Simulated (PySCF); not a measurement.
**Spinor energies of Am⁸³⁺ (americium, charge +83)**

Start: [Ne] 3s2. Calculated with PySCF 2.14 in an even-tempered Gaussian basis (17 s from 12 bohr⁻², ratio 2.6; 15 p from 16 bohr⁻², ratio 2.6; 6 d from 17 bohr⁻², ratio 2.8; 4 f from 220 bohr⁻², ratio 2.8): generalised Hartree-Fock with the X2C-1e Hamiltonian and a Gaussian nucleus; spin-orbit coupling (SO) screened by Boettger's factors.

```tsv
spinor shell	electrons	ε, screened SO (eV)	weight of nominal j (screened SO)	rms radius, screened SO (bohr)
1s1/2	2	-134256.7	1.000	0.0145
2s1/2	2	-32037.3	1.000	0.0581
2p1/2	2	-31282.1	1.000	0.0485
2p3/2	4	-26669.4	1.000	0.0579
3s1/2	2	-13019.6	1.000	0.140
```

| quantity | screened SO |
| --- | --- |
| E (hartree) | -20544.53272 |
| M_J | 0 |
| ⟨J²⟩ | 0.000 |
| ⟨L²⟩ | 0.113 |
| ⟨S²⟩ | 0.113 |

Breit and QED terms are absent; they matter most for the inner s and p1/2 levels.

Densities and radii are taken from the X2C orbitals without a picture-change correction, which distorts them close to the nucleus.
